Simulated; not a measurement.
A set of 12 reactions (ligand exchange), with CCSD(T)/CBS values in kJ/mol:

```
                                                             reaction     ΔE
                        `O[AsH2]` + `O[SiH3]` → `[SiH3]O[AsH2]` + H₂O  -10.8
       `C[Si](F)(S)Cl` + `[OH][AlH2]` → `C[Si](F)(Cl)[O][AlH2]` + H₂S  -81.9
        `F[Si@H]1N[C@@H]1[SiH3]` + `NBO` → `OBN[SiH3]` + `F[SiH]1CN1`  -39.9
                   `C[SiH]1[SiH2]S1` + HCl → `Cl[SiH]1[SiH2]S1` + CH₄  -94.7
  `O[SiH](F)N[SiH3]` + `N=C=C(O)F` → `OC(F)=C=N[SiH3]` + `N[SiH](O)F`    3.9
                            `C=CN[SiH2]C` + H₂S → `C=CN[SiH2]S` + CH₄  -70.8
 `[F][Zr]([F])([F])[SH]` + `N=C=O` → `O=C=[N][Zr]([F])([F])[F]` + H₂S  -43.7
     `[OH][Al]([F])[O][SiH3]` + H₂S → `[OH][Al]([SH])[O][SiH3]` + H–F   66.3
                `[Cl][Al]([Cl])[Br]` + HI → `[Cl][Al]([Cl])[I]` + HBr    7.3
                    `CC(C)B(F)F` + `CC(=O)O` → `CC(=O)OB(F)F` + `CCC`  -83.6
`[OH][Ge]([OH])([Cl])[Cl]` + CH₃OH → `C[O][Ge]([OH])([Cl])[Cl]` + H₂O   -7.8
                     `C=[N][SbH][OH]` + HBr → `[OH][SbH][Br]` + `C=N`  -91.3
```

Isolated molecules relaxed with PBE0-D4/def2-TZVP; ΔE leaves out vibrations. CBS: MP2 limit from def2 TZ/QZ plus the TZ coupled-cluster correction, frozen cores. This one scheme is used for every species. DFT in def2-TZVPP. B3LYP here is the variant with VWN-RPA as its local correlation; programs differ in this. Elements past krypton have def2 core potentials. For As, Br, Ge, I, Sb, Zr outer-core shells are correlated without core-valence functions, which leaves a few kJ/mol of doubt a bond. Scalar relativity is left out up to krypton. One conformer a species, not always the lowest.

(1) Give the mean, mean absolute and largest difference (level minus CCSD(T)/CBS, kJ/mol) for: PBE-D4, r2SCAN-D4, PBE0-D4, ωB97X-V, PBE, r2SCAN, PBE0, B3LYP, MP2/def2-TZVPP, SCS-MP2/def2-TZVPP, CCSD/def2-TZVPP, HF/def2-QZVPP, SCS-MP2/def2-QZVPP, MP2/CBS(def2). (Estimate.)

The largest T1 diagnostic in the set is 0.018, for `O=C=[N][Zr]([F])([F])[F]` (customary mark 0.02).

CCSD(T)/CBS is a level of theory with its own doubt, and the functionals carry their triple-zeta basis error, so these figures describe this set and don't rank the functionals.

## Answers

(1) The program gave:
```json
{"level": "PBE-D4", "mean": "3.6", "mean absolute": "5.9", "largest": "18.6"}
{"level": "r2SCAN-D4", "mean": "1.4", "mean absolute": "3.3", "largest": "6.1"}
{"level": "PBE0-D4", "mean": "1.5", "mean absolute": "4.2", "largest": "10.2"}
{"level": "ωB97X-V", "mean": "1.5", "mean absolute": "2.0", "largest": "4.7"}
{"level": "PBE", "mean": "4.2", "mean absolute": "6.3", "largest": "18.7"}
{"level": "r2SCAN", "mean": "1.6", "mean absolute": "3.8", "largest": "7.1"}
{"level": "PBE0", "mean": "2.1", "mean absolute": "4.6", "largest": "10.5"}
{"level": "B3LYP", "mean": "0.6", "mean absolute": "5.2", "largest": "11.1"}
{"level": "MP2/def2-TZVPP", "mean": "-0.1", "mean absolute": "2.2", "largest": "10.0"}
{"level": "SCS-MP2/def2-TZVPP", "mean": "-0.3", "mean absolute": "3.6", "largest": "8.2"}
{"level": "CCSD/def2-TZVPP", "mean": "0.6", "mean absolute": "4.3", "largest": "-7.9"}
{"level": "HF/def2-QZVPP", "mean": "-5.9", "mean absolute": "12.6", "largest": "-26.9"}
{"level": "SCS-MP2/def2-QZVPP", "mean": "-1.1", "mean absolute": "2.9", "largest": "5.8"}
{"level": "MP2/CBS(def2)", "mean": "-1.3", "mean absolute": "2.6", "largest": "5.5"}
```

Wall-clock times of runs on species here (2 to 14 atoms): PBE-D4/def2-TZVPP single point (42 runs), 0.2 to 7 s each on 2 to 4 threads, plus one NVIDIA H100 GPU for 2 of the runs; r2SCAN-D4/def2-TZVPP single point (42 runs), 0.45 to 12 s each on 2 to 4 threads, plus one NVIDIA H100 GPU for 2 of the runs; wB97X-V/def2-TZVPP single point (42 runs), 0.4 to 20 s each on 2 to 4 threads, plus one NVIDIA H100 GPU for 2 of the runs; MP2/def2-QZVPP single point (29 runs), 4.3 to 37 s each on 2 to 4 threads, plus one NVIDIA H100 GPU for 2 of the runs; PBE0-D4/def2-TZVP relaxation (42 runs), 0.6 s to 4.5 min each on 2 to 4 threads, plus one NVIDIA H100 GPU for 2 of the runs; PBE0-D4/def2-TZVP vibrational analysis (36 runs), 0.8 s to 4.2 min each on 2 to 4 threads. They ran on various AMD EPYC, Arm Neoverse and Intel Xeon processors (where recorded). Some hosts and some GPUs were shared, and the program was a development build.
